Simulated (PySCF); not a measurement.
Computed properties of C4H7BO, SMILES B1(C)CC=CO1

C4H7BO, SMILES CB1CC=CO1. Geometry: PBE0-D3(BJ)/def2-SVP. This is a generated structure with no PubChem entry under its InChIKey; it may be hypothetical. Other conformers were not sampled. All values are computed for the isolated molecule unless a solvent is named; none is compared with measurement here.

**Structure.** The optimised structure has Cs symmetry. All 33 harmonic modes at PBE0-D3(BJ)/def2-SVP (PySCF) are real, so it is a minimum. With heavy atoms numbered as in [CH3:1][B:2]1[CH2:3][CH:4]=[CH:5][O:6]1, the shortest bond between them is C4–C5 at 1.337 Å and the longest B2–C3 at 1.588 Å.

**Vibrations.** The strongest infrared lines (harmonic, unscaled, degenerate partners summed) lie at 1388 cm⁻¹ (145 km/mol, H 45 %, B 27 %, C 24 %), 1247 cm⁻¹ (135 km/mol, B 36 %, H 22 %, O 22 %, C 20 %), 1357 cm⁻¹ (60 km/mol, H 62 %, C 22 %, B 14 %). The softest mode is at 30 cm⁻¹ and the zero-point energy is 66.1 kcal/mol.

**Electronic structure.** M06-2X/def2-TZVP (PySCF) places the frontier levels at -7.98 and 0.85 eV, a gap of 8.83 eV, and gives a dipole moment of 1.03 D and a mean polarisability of 59.5 bohr³. PBE/def2-TZVP (PySCF) at the same geometry gives -5.64 and -1.09 eV, so its gap is 4.28 eV narrower. An orbital gap is neither the optical nor the fundamental gap.

**Excitations.** TDA-PBE0/def2-SVPD (PySCF) has S1 at 5.75 eV (216 nm, f = 0.081, bright); the most intense of the 10 singlets computed lies at 7.51 eV (f = 0.15). T1 (TDA) is at 4.00 eV, 1.75 eV under S1. TDA-PBE/def2-SVPD (PySCF) puts S1 at 5.18 eV. No vertical singlet excitation falls in the visible range (under 3.1 eV).

**NMR.** GIAO shifts at PBE0/pcSseg-1 (PySCF) (non-relativistic, atoms alike by connectivity averaged): ¹³C from 3.6 to 159.1 ppm against TMS; ¹H from 1.1 to 7.1 ppm against TMS; ¹¹B at 46.9 ppm against BF3.
